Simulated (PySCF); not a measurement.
Computed with PBE-D3(BJ)/def2-TZVP // B3LYP-D3(BJ)/def2-SVP run with PySCF. Gas-phase values, no solvent. One relaxed conformer stands for a flexible species; it need not be the lowest. Excitations are Tamm–Dancoff values on a coarser integration grid. The basis has no diffuse functions, so Rydberg states are missing or too high.

Reference species (SMILES): `C=C/C=C/c1cccc([SiH3])c1` (C–C–C–C torsion -180°, C–C–C–C torsion 1°) (neutral, multiplicity 1).

| Quantity | Result |
|---|---|
| T1 excitation (TDA) | 2.43 eV |
| HOMO | -5.39 eV |
| LUMO | -2.50 eV |
| brightest of the four lowest singlets (TDA) | 4.25 eV |

Changed species: `C=CC(=C)c1cccc([SiH3])c1` (C–C–C–C torsion 171°, C–C–C–C torsion 126°).

Task: Predict the effect on the T1 excitation (TDA), HOMO, LUMO and brightest of the four lowest singlets (TDA).

Result: the T1 excitation (TDA) rises by 0.62 eV, to 3.05 eV; the HOMO falls by 0.36 eV, to -5.75 eV; the LUMO goes up by 0.46 eV, to -2.04 eV; the brightest of the four lowest singlets (TDA) increases by 0.28 eV, to 4.53 eV.
